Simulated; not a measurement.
Reactions of Cl3H3SSi2, SMILES `Cl[SiH2]S[SiH](Cl)Cl`.

Program: an electronic-structure code. Geometries: PBE0-D4/def2-TZVP. ΔE: electronic, gas phase. CBS: MP2 limit from def2 TZ/QZ plus the TZ coupled-cluster correction, frozen cores. This one scheme is used for every species. DFT in def2-TZVPP. No spin–orbit coupling; open shells (•) take unrestricted orbitals. One conformer a species, not always the lowest.

```csv
reaction,r2SCAN-D4 (kJ/mol),PBE-D4 (kJ/mol),PBE0-D4 (kJ/mol),CCSD(T)/CBS(def2) (kJ/mol)
`Cl[SiH2]S[SiH](Cl)Cl` + `O[SiH2][SiH3]` → `O[SiH2][SiH2][SiH2]Cl` + `S[SiH](Cl)Cl`,57,52,55,61
`Cl[SiH2]S[SiH](Cl)Cl` + H₂ → dichlorosilane + `S[SiH2]Cl`,50,54,50,47
`Cl[SiH2]S[SiH](Cl)Cl` + `F[C](F)F`• → `Cl[SiH]S[SiH](Cl)Cl`• + trifluoromethane,-73,-82,-79,-78
`Cl[SiH2]S[SiH](Cl)Cl` + `O[SiH2]O` → `O[SiH2]O[SiH](Cl)Cl` + `S[SiH2]Cl`,-63,-47,-53,-64
`Cl[SiH2]S[SiH](Cl)Cl` + `CNC(C)C` → `CC(C)N(C)[SiH2]Cl` + `S[SiH](Cl)Cl`,1,6,5,-2
`Cl[SiH2]S[SiH](Cl)Cl` + `N[Si](O)(O)F` → `O[Si](O)(F)N[SiH2]Cl` + `S[SiH](Cl)Cl`,-3,4,2,-4
`Cl[SiH2]S[SiH](Cl)Cl` + `C[SiH](F)[SiH3]` → `F[SiH]([SiH3])[SiH2]Cl` + `CS[SiH](Cl)Cl`,125,113,119,126
`Cl[SiH2]S[SiH](Cl)Cl` + `F[Si](S)(Cl)Cl` → `F[Si](Cl)(Cl)S[SiH2]Cl` + `S[SiH](Cl)Cl`,-1,0,0,0
`Cl[SiH2]S[SiH](Cl)Cl` + `C[SiH3]` → `[SiH3]C[SiH](Cl)Cl` + `S[SiH2]Cl`,50,52,51,47
`Cl[SiH2]S[SiH](Cl)Cl` + `O[Si](Cl)(Cl)Cl` → `O[SiH](Cl)Cl` + `Cl[SiH2]S[Si](Cl)(Cl)Cl`,-1,-3,-2,-2
```

Largest T1 diagnostic: 0.014, for `F[C](F)F`•.

Wall times of runs on species here (2 to 19 atoms): PBE-D4/def2-TZVPP single point (26 runs), 0.1 to 10 s each on 2 to 4 threads, plus one NVIDIA H100 GPU for 7 of the runs; PBE0-D4/def2-TZVP vibrational analysis (15 runs), 0.15 s to 8.4 min each on 2 to 4 threads. They ran on various AMD EPYC, Arm Neoverse and Intel Xeon processors (where recorded). Some hosts and some GPUs were shared, and the program was a development build.
